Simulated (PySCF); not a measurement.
Molecule: SMILES CC/C=C(\C#C)C, C7H10.

Bonds (- single, = double, # triple, : aromatic): C1#C2, C2-C3, C3-C4, C3=C5, C5-C6, C6-C7. C1 carries H8; C4 carries H9, H10, H11; C5 carries H12; C6 carries H13, H14; C7 carries H15, H16, H17. Stereochemistry as in C#C/C(C)=C\CC.

Frames of a GFN2-xTB Langevin trajectory at 200 K; GIAO PBE0/pcSseg-1 shieldings in PySCF, gas phase, non-relativistic; equivalent atoms averaged within each frame.

Shifts are taken against calculated references (same method and geometry level): ¹³C (σ = 186.93 ppm) and ¹H (σ = 31.72 ppm) vs TMS. The references are static minima.

Task: How do the shifts (ppm) fluctuate along the trajectory?

Result: 
```tsv
time (fs)	C5	C3	C1	C2	C4	C6	C7	H12	H8	H13/H14
250	150.1	124.6	93.1	89.1	29.3	26.6	15.6	5.64	2.39	2.31
425	150.0	129.9	94.2	89.9	25.5	29.1	15.9	6.37	3.53	2.48
625	150.5	118.1	89.8	87.5	22.0	28.8	17.3	5.68	2.82	3.06
800	149.7	121.1	99.7	86.2	26.6	24.8	20.8	6.47	4.93	1.92
1000	152.0	124.9	87.9	89.7	20.8	24.3	12.3	6.13	3.83	1.83
mean of frames	150.5	123.7	92.9	88.5	24.9	26.7	16.4	6.06	3.50	2.32
standard deviation	0.9	4.4	4.6	1.6	3.5	2.2	3.1	0.38	0.98	0.49
```

5 frames give an uncertainty of the mean of about the standard deviation over 2.2 at best, since frames this close in time may not be independent; classical motion lacks zero-point vibration, and the reference would need the same averaging.

Timing: 5 timed runs behind this (PBE0/pcSseg-1 NMR shielding; inputs of 17 atoms) took 18 to 26 s of wall time each (median 18 s), on one thread of Arm Neoverse V1. The hosts were shared, so the times are rough.
